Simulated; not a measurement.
PBE exchange is replaced step by step with exact exchange (0 % is PBE, 25 % PBE0; no dispersion term), basis def2-SVP. System: mer-MoBr3(py)3 (C₁₅H₁₅Br₃MoN₃). Charge 0, multiplicity 4. Geometry: r2SCAN-D4/def2-SVP.

Geometry of the quartet:

Cartesian coordinates in Å:
```
Mo 0.086 1.080 0.225
Br -2.451 1.235 -0.225
Br 2.600 0.654 0.618
Br 0.283 3.554 0.742
N -0.088 -1.085 -0.227
C 0.816 -1.702 -1.018
C 0.734 -3.056 -1.333
C -0.309 -3.816 -0.798
C -1.239 -3.181 0.029
C -1.102 -1.819 0.282
H 1.637 -1.078 -1.381
H 1.490 -3.502 -1.984
H -0.395 -4.883 -1.021
H -2.075 -3.727 0.472
H -1.828 -1.273 0.890
N 0.499 1.451 -1.899
C -0.250 0.888 -2.871
C 0.002 1.099 -4.224
C 1.062 1.931 -4.593
C 1.829 2.521 -3.587
C 1.522 2.258 -2.255
H -1.088 0.272 -2.531
H -0.635 0.620 -4.970
H 1.281 2.121 -5.647
H 2.664 3.185 -3.822
H 2.091 2.694 -1.431
N -0.332 0.633 2.334
C 0.293 -0.376 2.977
C 0.036 -0.683 4.310
C -0.894 0.084 5.015
C -1.534 1.134 4.352
C -1.231 1.377 3.015
H 1.036 -0.925 2.393
H 0.571 -1.509 4.784
H -1.113 -0.128 6.065
H -2.264 1.768 4.859
H -1.703 2.185 2.451
```

In the def2 sets Mo takes a core potential; there is no spin–orbit coupling. Single mean-field runs in def2-SVP are fitted with def2-universal-jkfit.

HOMO and LUMO are taken over both spins.

```csv
exact exchange (%),HOMO (eV),LUMO (eV),gap (eV),⟨S²⟩
0,-3.90,-3.13,0.77,3.768
5,-4.15,-2.95,1.20,3.770
10,-4.40,-2.77,1.64,3.771
25,-5.23,-2.25,2.98,3.774
35,-5.81,-1.91,3.90,3.776
50,-6.69,-1.40,5.29,3.781
```

(1) Estimate the row for 15 %.

## Answers

(1) 
| exact exchange (%) | HOMO (eV) | LUMO (eV) | gap (eV) | ⟨S²⟩ |
| --- | --- | --- | --- | --- |
| 15 | -4.67 | -2.59 | 2.08 | 3.772 |

Run times: 7 timed runs behind this (inputs of 37 atoms) needed 14 to 21 s of wall time each (median 16 s), on one NVIDIA H100 GPU, with 2 threads of AMD EPYC 7R13. Launch command: `dft run in.yaml --threads 2 --pin off --events-out ev --progress --plain --max-ram 32768MiB --backend cuda --devices 0, --max-vram 18GiB`. The hosts and some GPUs were shared with other jobs. The program was a development build.
